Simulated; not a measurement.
Spin states of Ge2H4 ([GeH2]=[GeH2]). Each multiplicity (1, 3) was relaxed separately from this start (or a copy with other small noise):

```xyz
6

Ge    -1.0208     0.0398     0.2341
Ge     1.0917     0.0231     0.1799
H     -1.8804    -1.2518     0.5577
H     -1.8491     1.0684    -0.5665
H      1.8258     1.3647    -0.1448
H      1.8327    -1.2442    -0.2604
```

Charge 0. Energies are electronic, without zero-point terms. Only these multiplicities were tried. The multiplicity alone is fixed; the spatial state is the one that the search reached.

Task: Which multiplicity is lowest with PBE0/def2-TZVP (unrestricted), and by how much?

Result: Singlet < triplet. The singlet lies lowest; the triplet follows 19.3 kcal/mol above it.

```json
[
 {"state": "singlet", "ΔE (kcal/mol)": "0.0", "<S²>": "0.00", "point group": "C2h", "bonding": "same bonds", "Hessian": "minimum"},
 {"state": "triplet", "ΔE (kcal/mol)": "19.3", "<S²>": "2.00", "point group": "C2", "bonding": "same bonds", "Hessian": "minimum"}
]
```

- singlet: Distances (Å): Ge1–Ge2 2.267, Ge1–H3 1.539, Ge1–H4 1.539, Ge2–H5 1.539, Ge2–H6 1.539; angles (°): Ge2–Ge1–H3 116.8, Ge2–Ge1–H4 116.8, H3–Ge1–H4 109.5, Ge1–Ge2–H5 116.8, Ge1–Ge2–H6 116.8, H5–Ge2–H6 109.5.
- triplet: Bonds (Å): Ge1–Ge2 2.422, Ge1–H3 1.544, Ge1–H4 1.549, Ge2–H5 1.544, Ge2–H6 1.549; angles (°): Ge2–Ge1–H3 111.9, Ge2–Ge1–H4 114.8, H3–Ge1–H4 108.7, Ge1–Ge2–H5 111.9, Ge1–Ge2–H6 114.8, H5–Ge2–H6 108.8.
